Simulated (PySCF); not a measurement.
Spectrum to structure. Method used: TDDFT PBE0/def2-SVPD, vertical, gas phase, core orbitals frozen in the response (PySCF). Geometries: GFN2-xTB, one conformer each.

| state | ν̃ (cm⁻¹) | f | main configurations (H = HOMO, L = LUMO) |
| --- | --- | --- | --- |
| S1 | 63190 | 0.0008 | H-1→L+1 (38%), H-1→L (30%), H→L+2 (14%) |
| S2 | 65910 | 0.0050 | H-1→L+2 (33%), H→L (29%), H→L+1 (26%) |
| S3 | 66530 | 0.0064 | H→L+2 (66%), H-1→L (10%), H-1→L+1 (8%) |
| S4 | 70240 | 0.067 | H→L (59%), H→L+1 (35%) |
| S5 | 71110 | 0.060 | H-1→L (54%), H-1→L+1 (40%) |
| S6 | 73200 | 0.0016 | H-3→L (46%), H-3→L+1 (39%) |
| S7 | 73760 | 0.0000 | H-2→L (75%), H-2→L+1 (9%) |
| S8 | 74850 | 0.055 | H-4→L (30%), H→L+1 (20%), H-4→L+1 (17%) |

Orbital energies (eV): HOMO-3 -10.29, HOMO-2 -10.25, HOMO-1 -9.55, HOMO -9.45, LUMO 0.29, LUMO+1 0.59, LUMO+2 0.78.

**Question.** Which structure fits? All have the formula C5H8FN.
A. `F[C@H]1CCC=NC1`
B. `C/N=C(C)/C=C/F`
C. `CC(C)(C#N)CF`
D. `CCC[C@H](F)C#N`
E. `C(CCF)(=C)N=C`

**Answer.** C. Its S1, at 7.83 eV, is the highest among the candidates; the nearest of the others has S1 at 7.29 eV. S1 is HOMO-1→LUMO+1 (38%), HOMO-1→LUMO (30%), HOMO→LUMO+2 (14%). Löwdin shares by element: HOMO carbon 44% or more, nitrogen 30% (atoms not listed hold the other 26%); LUMO carbon 34% or more, nitrogen 11% (atoms not listed hold the other 55%). At the same level the other candidates give, for their lowest levels:
- `CCC[C@H](F)C#N`: 7.29 eV (f 0.000); 8.04 eV (f 0.004); 8.34 eV (f 0.008); 8.41 eV (f 0.013); 8.55 eV (f 0.001); T1 6.26 eV; HOMO -9.62, LUMO -0.30 eV
- `F[C@H]1CCC=NC1`: 4.90 eV (f 0.002); 6.53 eV (f 0.008); 7.17 eV (f 0.007); 7.39 eV (f 0.009); 7.54 eV (f 0.105); T1 4.11 eV; HOMO -7.02, LUMO -0.20 eV
- `C=NC(=C)CCF`: 4.32 eV (f 0.038); 5.77 eV (f 0.045); 6.53 eV (f 0.061); 6.79 eV (f 0.144); 7.17 eV (f 0.025); T1 3.30 eV; HOMO -6.97, LUMO -1.23 eV
- `C/N=C(C)/C=C/F`: 4.10 eV (f 0.000); 5.26 eV (f 0.291); 6.56 eV (f 0.006); 6.59 eV (f 0.015); 7.05 eV (f 0.041); T1 3.05 eV; HOMO -6.98, LUMO -1.24 eV

The values belong to the conformer `[CH3:1][C:2]([CH3:3])([C:4]#[N:5])[CH2:6][F:7]`: C1–C2–C6–F7 61°.
Triplets come from the Tamm–Dancoff approximation.

Cost: 5 timed runs behind this (TDDFT PBE0/def2-SVPD; inputs of 15 atoms) took 22 to 89 s of wall time each (median 35 s), on one thread of various Arm Neoverse processors (where recorded). Some hosts were shared with other jobs.
